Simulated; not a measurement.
Species: Pa46+. Configuration: [Kr] 4d9 (the NIST ground configuration). Method: non-relativistic Kohn-Sham, TPSS, spin-polarised, spherical densities, point nucleus; open shells are filled with parallel spins first (spin-orbit coupling, left out, can overturn this in heavy ions); meta-GGA in the generalised Kohn-Sham scheme; relativity is left out, which matters for an element this heavy; computed with a radial shooting solver on a logarithmic mesh with Libxc functionals.

Unscreened Slater integrals over Kohn-Sham orbitals (hartree). They are taken over the spin-up orbitals.

integral     value
F0(4d,4d)   2.7552
F2(4d,4d)   1.4093
F4(4d,4d)  0.96150
F0(4d,4p)   2.6984
F2(4d,4p)   1.3825
G1(4d,4p)   1.6717
G3(4d,4p)   1.0842
F0(4d,4s)   2.6798
G2(4d,4s)   1.2719
F0(4p,4p)   2.6546
F2(4p,4p)   1.3884
F0(4p,4s)   2.6375
G1(4p,4s)   1.7749
F0(4s,4s)   2.6225

Derived for the open shells (J is the average intra-shell exchange parameter used in DFT+U). 4d: Racah B = F2/49 - 5 F4/441 = 0.01786 hartree, C = 35 F4/441 = 0.07631 hartree, C/B = 4.27, F4/F2 = 0.682, J = (F2 + F4)/14 = 0.1693 hartree.

The calculation behind this took 0.17 s (wall time) on one thread (processor not recorded).
